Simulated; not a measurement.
Born–Oppenheimer molecular dynamics of a periodic cell of 16 atoms, Th (surface Th(111)). It starts from a relaxed structure.

All numbers below come from an electronic-structure code, DFT PBEsol, scalar-relativistic, plane waves, PAW. Settings: accuracy low, cutoff 250 eV, k mesh 3x3x1, fermi-dirac smearing 0.05 eV, no spin polarisation.

* ensemble: NVT, Langevin thermostat
* time step: 3 fs
* steps asked: 200
* set temperature: 300 K
* friction: 0.02 /fs
* atoms held: 1 to 4
* seed: 373155

First frame:

```xyz
16
Lattice="7.1842 0.0000 0.0000 3.5921 6.2217 0.0000 0.0000 0.0000 21.7988" Properties=species:S:1:pos:R:3
Th 0.000 0.000 1.000
Th 3.592 0.000 1.000
Th 1.796 3.111 1.000
Th 5.388 3.111 1.000
Th 1.796 1.037 3.782
Th 5.388 1.037 3.782
Th 3.592 4.148 3.782
Th 7.184 4.148 3.782
Th 0.000 2.074 6.579
Th 3.592 2.074 6.579
Th 1.796 5.185 6.579
Th 5.388 5.185 6.579
Th 0.000 0.000 9.359
Th 3.592 0.000 9.359
Th 1.796 3.111 9.359
Th 5.388 3.111 9.359
```

(1) What does the run give?

(2) What happens to the structure?

(3) How do temperature and energy run in time?

Results:

(1) All steps were run.

* steps done: 200
* time covered: 600 fs
* mean temperature over the second half: 310 K
* spread of the potential energy over the second half: 9.2 meV per atom
* mean potential energy of the second half above the start: 30.8 meV per atom

A run of 0.6 ps of so small a system gives no equilibrium averages. The plane-wave cutoff is below what these datasets need, so energies and pressures aren't converged. Limits of this set-up: coarse k mesh, thin slab, slab without dipole correction, a typed lattice constant that wasn't relaxed here, low accuracy level.

(2) Mean squared displacements from the first frame to the last: Th 0.02 Å². This is one draw of velocities; another would differ in detail.

(3) 
```
time (fs)  T (K)  potential energy less start (eV)
        0    300                             0.000
       30    361                             0.068
       60    278                             0.242
       90    228                             0.333
      120    255                             0.266
      150    214                             0.242
      180    286                             0.281
      210    302                             0.410
      240    329                             0.444
      270    336                             0.526
      300    373                             0.694
      330    343                             0.762
      360    303                             0.674
      390    331                             0.553
      420    380                             0.439
      450    226                             0.416
      480    209                             0.406
      510    330                             0.364
      540    342                             0.301
      570    468                             0.404
      600    274                             0.492
```

Time of the run: 31 min on 4 threads of Arm Neoverse V1 (shared host), peak memory 1.5 GiB.
